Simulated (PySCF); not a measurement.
PySCF input (M06-2X/def2-TZVPD):

```python
from pyscf import gto, scf, dft

mol = gto.M(
    atom='''
    C    -0.59228948   -0.52606573   -0.26945992
    C     0.65778676   -0.50181518   -0.12513488
    O    -0.06076252    0.77407937    0.39623013
    H    -1.61871875   -0.79151559   -0.45819802
    H     1.70961185   -0.72694846   -0.07393229
    H     0.00222339    1.49311459   -0.27014195
    ''',
    basis='def2-tzvpd',
    charge=1,
    spin=0,
    verbose=4,
)

mf = dft.RKS(mol, xc='m062x').density_fit(auxbasis='def2-universal-jkfit')
mf.grids.level = 4
mf.conv_tol = 1e-9
mf.max_cycle = 100
mf.max_memory = 1500
mf.kernel()
if not mf.converged:
    mf = mf.newton()
    mf.kernel(mf.make_rdm1())
mf.analyze()
```

Output:

```
PySCF version 2.14.0

[INPUT] verbose = 4
[INPUT] num. atoms = 6
[INPUT] num. electrons = 22
[INPUT] charge = 1
[INPUT] spin (= nelec alpha-beta = 2S) = 0
[INPUT] symmetry False subgroup None
[INPUT] Mole.unit = angstrom
[INPUT] Symbol           X                Y                Z      unit          X                Y                Z       unit  Magmom
[INPUT]  1 C     -0.592289480000  -0.526065730000  -0.269459920000 AA   -1.119264903661  -0.994120153219  -0.509205450347 Bohr   0.0
[INPUT]  2 C      0.657786760000  -0.501815180000  -0.125134880000 AA    1.243036824765  -0.948293255349  -0.236470651830 Bohr   0.0
[INPUT]  3 O     -0.060762520000   0.774079370000   0.396230130000 AA   -0.114824521438   1.462798007976   0.748766428001 Bohr   0.0
[INPUT]  4 H     -1.618718750000  -0.791515590000  -0.458198020000 AA   -3.058935110198  -1.495747688424  -0.865868768618 Bohr   0.0
[INPUT]  5 H      1.709611850000  -0.726948460000  -0.073932290000 AA    3.230698175811  -1.373733496074  -0.139711779862 Bohr   0.0
[INPUT]  6 H      0.002223390000   1.493114590000  -0.270141950000 AA    0.004201598168   2.821577647692  -0.510494300256 Bohr   0.0

nuclear repulsion = 67.8905304246649
number of shells = 55
number of NR pGTOs = 192
number of NR cGTOs = 141
basis = def2-tzvpd
ecp = {}

******** <class 'pyscf.df.df_jk.DFRKS'> ********
method = DFRKS
initial guess = minao
damping factor = 0
level_shift factor = 0
DIIS = <class 'pyscf.scf.diis.CDIIS'>
diis_start_cycle = 1
diis_space = 8
diis_damp = 0
SCF conv_tol = 1e-09
SCF conv_tol_grad = None
SCF max_cycles = 100
direct_scf = False
XC library pyscf.dft.libxc version 7.1.2
    S. Lehtola, C. Steigemann, M. J. T. Oliveira, and M. A. L. Marques,  SoftwareX 7, 1–5 (2018)
XC functionals = m062x
    Y. Zhao and D. G. Truhlar,  Theor. Chem. Acc. 120, 215 (2008)
    Y. Zhao and D. G. Truhlar,  Theor. Chem. Acc. 120, 215 (2008)
radial grids:
    Treutler-Ahlrichs [JCP 102, 346 (1995); DOI:10.1063/1.469408] (M4) radial grids

becke partition: Becke, JCP 88, 2547 (1988); DOI:10.1063/1.454033
pruning grids: <function nwchem_prune>
grids dens level: 4
symmetrized grids: False
atomic radii adjust function: <function treutler_atomic_radii_adjust>
small_rho_cutoff = 0
Set gradient conv threshold to 3.16228e-05
Initial guess from minao.
tot grids = 132600
******** <class 'pyscf.df.df.DF'> ********
auxbasis = def2-universal-jkfit
init E= -153.584096230318
  HOMO = -0.287145903087502  LUMO = -0.0523574971002816  gap/eV = 6.38892
cycle= 1 E= -152.744189384413  delta_E= 0.84  |g|= 0.421  |ddm|= 3.13
  HOMO = -0.653295139387577  LUMO = -0.287950673733143  gap/eV = 9.94153
[...]
cycle= 9 E= -152.788358702655  delta_E= -4.95e-10  |g|= 4.81e-06  |ddm|= 7.2e-05
  HOMO = -0.620293621109703  LUMO = -0.231067241842837  gap/eV = 10.59139
Extra cycle  E= -152.788358702668  delta_E= -1.23e-11  |g|= 3.47e-06  |ddm|= 1.75e-05
converged SCF energy = -152.788358702668
**** SCF Summaries ****
Total Energy =                        -152.788358702667779
Nuclear Repulsion Energy =              67.890530424664902
One-electron Energy =                 -334.708460578689994
Two-electron Energy =                  114.029571451357299
Two-electron Coulomb Energy =          134.127240982788862
DFT Exchange-Correlation Energy =      -20.097669531431563
HOMO-LUMO gap [eV] =                    10.591389255397608
**** MO energy ****
MO #1   energy= -20.0023954940963  occ= 2
MO #2   energy= -10.9003897393482  occ= 2
MO #3   energy= -10.8985146708339  occ= 2
MO #4   energy= -1.51049374137809  occ= 2
MO #5   energy= -1.15189265854058  occ= 2
MO #6   energy= -0.958857745702751 occ= 2
MO #7   energy= -0.90352970768862  occ= 2
MO #8   energy= -0.855163469432977 occ= 2
MO #9   energy= -0.767677411601591 occ= 2
MO #10  energy= -0.75561083112014  occ= 2
MO #11  energy= -0.620293621109703 occ= 2
MO #12  energy= -0.231067241842837 occ= 0
MO #13  energy= -0.224002797833967 occ= 0
MO #14  energy= -0.155290865852849 occ= 0
MO #15  energy= -0.151642739484372 occ= 0
MO #16  energy= -0.131049765262995 occ= 0
MO #17  energy= -0.114920141092866 occ= 0
MO #18  energy= -0.08681926920891  occ= 0
MO #19  energy= -0.0756113178479421 occ= 0
MO #20  energy= -0.0586129046155573 occ= 0
MO #21  energy= -0.0374301260791084 occ= 0
MO #22  energy= -0.0235895790053992 occ= 0
MO #23  energy= -0.0227259039610952 occ= 0
MO #24  energy= 0.0062083043771461 occ= 0
MO #25  energy= 0.0125763977152028 occ= 0
MO #26  energy= 0.048148615532533  occ= 0
MO #27  energy= 0.0569789429300099 occ= 0
MO #28  energy= 0.0645936063796734 occ= 0
MO #29  energy= 0.072789002690431  occ= 0
MO #30  energy= 0.0810736018202017 occ= 0
MO #31  energy= 0.0835434212040803 occ= 0
MO #32  energy= 0.0851759325387529 occ= 0
MO #33  energy= 0.0954471039621477 occ= 0
MO #34  energy= 0.117644725330221  occ= 0
MO #35  energy= 0.129729921048822  occ= 0
MO #36  energy= 0.147430464469613  occ= 0
MO #37  energy= 0.155023444758459  occ= 0
MO #38  energy= 0.181536391222735  occ= 0
MO #39  energy= 0.19308140782546   occ= 0
MO #40  energy= 0.193088152951845  occ= 0
MO #41  energy= 0.21286505519787   occ= 0
MO #42  energy= 0.234570547243525  occ= 0
MO #43  energy= 0.263835985647095  occ= 0
MO #44  energy= 0.282755893738178  occ= 0
MO #45  energy= 0.291457971923487  occ= 0
MO #46  energy= 0.326934275868524  occ= 0
MO #47  energy= 0.355104861955528  occ= 0
MO #48  energy= 0.357074008652214  occ= 0
MO #49  energy= 0.38867009940914   occ= 0
MO #50  energy= 0.424305975741942  occ= 0
MO #51  energy= 0.43021192278826   occ= 0
MO #52  energy= 0.431123045896471  occ= 0
MO #53  energy= 0.443013520374882  occ= 0
MO #54  energy= 0.44409750644056   occ= 0
MO #55  energy= 0.47473242850697   occ= 0
MO #56  energy= 0.491718014992962  occ= 0
MO #57  energy= 0.521591854860191  occ= 0
MO #58  energy= 0.563707841345575  occ= 0
MO #59  energy= 0.597126965712231  occ= 0
MO #60  energy= 0.633489296852467  occ= 0
MO #61  energy= 0.662458220798695  occ= 0
MO #62  energy= 0.674634329663105  occ= 0
MO #63  energy= 0.677117670790659  occ= 0
MO #64  energy= 0.729401880185932  occ= 0
MO #65  energy= 0.78372108868999   occ= 0
MO #66  energy= 0.834397931834822  occ= 0
MO #67  energy= 0.860373830313094  occ= 0
MO #68  energy= 0.914292076986548  occ= 0
MO #69  energy= 0.929901795494167  occ= 0
MO #70  energy= 0.978479851606917  occ= 0
MO #71  energy= 1.04481088575126   occ= 0
MO #72  energy= 1.11130557277541   occ= 0
MO #73  energy= 1.33429071813206   occ= 0
MO #74  energy= 1.35245630588028   occ= 0
MO #75  energy= 1.41954502872656   occ= 0
MO #76  energy= 1.44821792827521   occ= 0
MO #77  energy= 1.49771516048932   occ= 0
MO #78  energy= 1.5589672735221    occ= 0
MO #79  energy= 1.56113645303209   occ= 0
MO #80  energy= 1.59801976908111   occ= 0
MO #81  energy= 1.63375036011757   occ= 0
MO #82  energy= 1.65999117413311   occ= 0
MO #83  energy= 1.75038562505148   occ= 0
MO #84  energy= 1.79209578847474   occ= 0
MO #85  energy= 1.82766340100648   occ= 0
MO #86  energy= 1.90069021859428   occ= 0
MO #87  energy= 1.94708838111886   occ= 0
MO #88  energy= 1.99965601808296   occ= 0
MO #89  energy= 2.10179940968794   occ= 0
MO #90  energy= 2.11727953530267   occ= 0
MO #91  energy= 2.19130042820584   occ= 0
MO #92  energy= 2.23095376951074   occ= 0
MO #93  energy= 2.25762596731893   occ= 0
MO #94  energy= 2.33886653979348   occ= 0
MO #95  energy= 2.35554227573323   occ= 0
MO #96  energy= 2.38913241901869   occ= 0
MO #97  energy= 2.45432402722398   occ= 0
MO #98  energy= 2.49370276854286   occ= 0
MO #99  energy= 2.54162092219952   occ= 0
MO #100 energy= 2.56612989964764   occ= 0
MO #101 energy= 2.62641434720677   occ= 0
MO #102 energy= 2.65975634608128   occ= 0
MO #103 energy= 2.68513302424724   occ= 0
MO #104 energy= 2.73723690620207   occ= 0
MO #105 energy= 2.75897247808654   occ= 0
MO #106 energy= 2.81230375608995   occ= 0
MO #107 energy= 2.90796677108344   occ= 0
[...]
```

It need not be the lowest isomer of its formula.
